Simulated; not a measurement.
Question: Successive ionisation energies (eV) of one element, from differences of total energies of ions in their ground configurations, starting at charge 44: 2245.1, 2324.1, 2404.0, 2484.8, 2566.4, 2669.1, 2753.7, 2839.2, 2925.7, 3012.9, 3101.1, 3190.0, 3668.5, 3750.8, 3833.5, 3916.4, 3999.5, 4104.6, 4190.2, 4276.1, 4362.3, 4448.5. All-electron calculation, scalar-relativistic Kohn-Sham, BLYP, spin-polarised, spherical densities, finite nucleus; open shells are filled with parallel spins first (spin-orbit coupling, left out, can overturn this in heavy ions); Fermi nuclear charge, rms radius 5.9 fm (estimated from 0.836 A^(1/3) + 0.57 fm). Program: a radial shooting solver on a logarithmic mesh with Libxc functionals. Which element is it?

Answer: Nobelium (Z = 102). The first species listed is No44+ in [Kr] 4d10 4f12, the last No65+ in [Kr] 4d1.

Cost: 23 timed runs behind this took 0.22 to 0.29 s of wall time each (median 0.27 s), on one thread (processor not recorded).
